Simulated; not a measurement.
Species: the dysprosium ion Dy26+. Configuration: [Kr] 4d4 (the NIST ground configuration). All-electron calculation, Dirac Kohn-Sham, LDA (Slater exchange, Perdew-Wang correlation), spin-unpolarised, spherical densities, point nucleus; open shells fill j = l - 1/2 first. Program: a radial shooting solver on a logarithmic mesh with Libxc functionals.

Normalised radial functions P(r) = r R(r) (large component), r in bohr:

r          3d3/2   3d5/2    4d5/2
0.001237  0.0001  0.0000   0.0000
0.001585  0.0001  0.0001   0.0000
0.002015  0.0002  0.0001   0.0001
0.002582  0.0004  0.0002   0.0001
0.003283  0.0008  0.0004   0.0003
0.004207  0.0015  0.0009   0.0005
0.005348  0.0027  0.0018   0.0010
0.006853  0.0051  0.0036   0.0021
0.008711  0.0094  0.0070   0.0041
0.01116   0.0176  0.0139   0.0081
0.01419   0.0323  0.0265   0.0154
0.01819   0.0598  0.0507   0.0295
0.0233    0.1088  0.0951   0.0552
0.02963   0.1899  0.1700   0.0984
0.03796   0.3275  0.2992   0.1725
0.04826   0.5337  0.4962   0.2838
0.06185   0.8401  0.7933   0.4473
0.07862   1.2247  1.1719   0.6452
0.1007    1.6693  1.6176   0.8507
0.1281    2.0488  2.0083   0.9688
0.1641    2.2452  2.2268   0.8845
0.2086    2.1300  2.1369   0.5017
0.2674    1.6878  1.7148  -0.1963
0.3399    1.0905  1.1228  -0.9676
0.4356    0.5296  0.5539  -1.5087
0.5582    0.1823  0.1942  -1.5120
0.7096    0.0430  0.0468  -1.0636
0.9093    0.0056  0.0063  -0.4974
1.156     0.0004  0.0005  -0.1508
1.481     0.0000  0.0000  -0.0244

3d3/2: eigenvalue -2152.5 eV, 0 radial nodes, <r> = 0.208 bohr, 90 % of the charge inside 0.323 bohr. 3d5/2: eigenvalue -2115.6 eV, 0 radial nodes, <r> = 0.212 bohr, 90 % of the charge inside 0.328 bohr. 4d5/2 (empty): eigenvalue -894.11 eV, 1 radial node at r = 0.251 bohr, <r> = 0.519 bohr, 90 % of the charge inside 0.758 bohr.

Timing: the run behind this needed 0.09 s (wall time) on one thread (processor not recorded).
